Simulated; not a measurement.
```yaml
crystal:
  periodic: [false, false, false]
  atoms:
    - {symbol: Zn, position_ang: [-0.997551, -1.684626, -1.490755]}
    - {symbol: Zn, position_ang: [0.332894, 0.557958, 0.502329]}
    - {symbol: Br, position_ang: [-0.263228, 0.739163, -1.855087]}
    - {symbol: Br, position_ang: [-0.295886, -1.744321, 0.975885]}
    - {symbol: Br, position_ang: [1.223762, 2.131826, 1.867627]}
basis:
  gaussian: {orbitals: def2-TZVP, initial_orbitals: start.molden}
magnetization: {spin_polarized: true, initial_magnetization: 1}
hamiltonian: {xc: {name: wB97X-V}}
scf: {omitted_lower_state_checks: [starts]}
output: {orbitals: {seedname: orbitals}}
```

The file start.molden holds the orbitals of an earlier run on this structure, at another level or in another basis.

```sh
$ dft run in.yaml --threads 4 --pin off --events-out ev --progress --plain --max-ram 4787MiB
```

Problem. Does this run fit into the memory that it is given?

Solution. No. It has 240 basis functions, and the program plans for 6 GiB where 5 GiB are given.

Cost: the wB97X-V/def2-TZVP single point behind this (5 atoms in its input) lasted 2 s of wall time on 4 threads of Arm Neoverse V1. The host was shared, so the time is rough. The program was a development build.
